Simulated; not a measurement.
Problem. These are the eigenvalues of the occupied orbitals of an atom or ion with whole-number occupations (eV). Calculated with a radial shooting solver on a logarithmic mesh with Libxc functionals: Dirac Kohn-Sham, revPBE, spin-unpolarised, spherical densities, finite nucleus; Fermi nuclear charge, rms radius of each element as measured or else 0.836 A^(1/3) + 0.57 fm.

1s1/2: -200931.3
2s1/2: -41193.06
2p1/2: -40239.77
2p3/2: -28227.01
3s1/2: -11088.54
3p1/2: -10599.85
3p3/2: -7686.805
3d3/2: -6900.310
3d5/2: -6414.482
4s1/2: -3201.001
4p1/2: -2956.642
4p3/2: -2121.982
4d3/2: -1737.904
4d5/2: -1605.854
4f5/2: -1102.532
4f7/2: -1063.457
5s1/2: -850.8701
5p1/2: -739.8686
5p3/2: -498.1041
5d3/2: -335.3862
5d5/2: -301.5911
6s1/2: -168.0685
6p1/2: -126.8777
5f5/2: -108.5985
5f7/2: -101.2249
6p3/2: -74.1043
6d3/2: -26.3110
6d5/2: -21.8371
7s1/2: -21.0366
7p1/2: -11.7954
6f5/2: -0.4436

Which element is it, and in what charge state? The configuration may be excited. Open shells, if any, fill j = l - 1/2 first.

Solution. Z = 114, flerovium, charge 0: Fl in [Rn] 5f14 6d9 7s2 7p2 6f1. The list shows which subshells hold electrons but not how many an open one holds; the 1s level, -7384.1 hartree, gives Z - s = 121.5 by -(Z - s)^2/2, which with screening and relativity narrows Z to a few neighbours, and the depths of the outer levels then fix element, charge and occupations together.

Time and hardware: the run behind this took 0.32 s (wall time) on one thread of Arm Neoverse V2. The host was shared with other jobs, which can slow a run.
